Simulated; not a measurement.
Two members of one family (Series AlMe2X), computed with an electronic-structure code in the gas phase. The two geometries come from different levels. Binding counts from free atoms in the multiplicity of their measured ground term, without zero-point energy. A dash marks a value that wasn't run or was left out as unsound. The structures are stationary points that may keep the symmetry of their start. Remarks come from the PBE and PBE0 runs and from stability tests at other levels; not every state was tested. HOMO above LUMO (over both spins in singlets and doublets, within one spin in higher multiplets; at PBE or PBE0), or a gap under 0.15 eV within one spin, warns that the state may not be the lowest or that an electron is smeared out.

First: AlMe2Cl (singlet, charge 0, PBE-D4/def2-SVP geometry).

```xyz
10

Al    0.302   -0.183    0.529
C    -1.414    0.737    0.734
H    -2.233    0.140    0.277
H    -1.405    1.715    0.207
H    -1.676    0.919    1.796
C     1.152   -0.581   -1.190
H     1.437    0.358   -1.710
H     0.450   -1.114   -1.866
H     2.064   -1.200   -1.080
Cl    1.322   -0.791    2.303
```

```csv
level,HOMO (eV),LUMO (eV),gap (eV),vertical IE (eV),vertical triplet (eV),binding per atom (eV)
PBE-D4/def2-SVP,-6.51,-1.35,5.15,–,–,3.77
PBE-D4/def2-TZVP,-6.64,-1.46,5.17,9.51,4.96,3.75
r2SCAN-D4/def2-TZVP,-6.92,-1.12,5.80,9.67,5.14,3.74
PBE0-D4/def2-SVP,-7.84,-0.60,7.24,–,–,3.74
LC-ωPBE/def2-TZVP,-10.66,1.37,12.03,–,–,3.70
```

Second: AlMe2(CN) (singlet, charge 0, PBE0-D4/def2-SVP geometry).

```xyz
11

Al    0.122    0.234    0.120
C    -1.457   -0.485    0.998
H    -1.254   -1.492    1.400
H    -2.291   -0.601    0.285
H    -1.808    0.143    1.832
C     0.963   -0.479   -1.482
H     0.287   -0.385   -2.351
H     1.175   -1.556   -1.374
H     1.904    0.031   -1.736
C     0.937    1.823    0.918
N     1.422    2.767    1.391
```

Q: Estimate the same table for the second.

A: 
```tsv
level	HOMO (eV)	LUMO (eV)	gap (eV)	vertical IE (eV)	vertical triplet (eV)	binding per atom (eV)
PBE-D4/def2-SVP	-7.01	-2.42	4.59	–	–	4.21
PBE-D4/def2-TZVP	-7.12	-2.54	4.58	10.02	4.56	4.19
r2SCAN-D4/def2-TZVP	-7.39	-2.29	5.10	10.15	4.69	4.10
PBE0-D4/def2-SVP	-8.35	-1.64	6.70	–	–	4.13
LC-ωPBE/def2-TZVP	-11.18	0.37	11.55	–	–	4.10
```

Remarks: gap within one spin near zero at PBE or PBE0 (triplet).

Cost: 22 timed runs behind this (inputs of 10 to 11 atoms) needed 0.6 to 6.5 s of wall time each (median 2.3 s), on 4 threads of Arm Neoverse V1 or Arm Neoverse V2. For example: PBE-D4/def2-SVP single point (2 runs, 10 to 11 atoms), 0.6 to 0.8 s each; PBE0-D4/def2-SVP single point (2 runs, 10 to 11 atoms), 0.75 to 1 s each; PBE0-D4/def2-TZVP single point (2 runs, 10 to 11 atoms), 1.5 to 1.9 s each; PBE-D4/def2-TZVP single point (6 runs, 10 to 11 atoms), 1.4 to 3.5 s each; r2SCAN-D4/def2-TZVP single point (6 runs, 10 to 11 atoms), 2.2 to 6.5 s each; PBE0-D4/def2-SVP relaxation (11 atoms), 6.5 s. The times give a sense of scale, and aren't a controlled comparison. The hosts were shared with other jobs. The program was a development build.
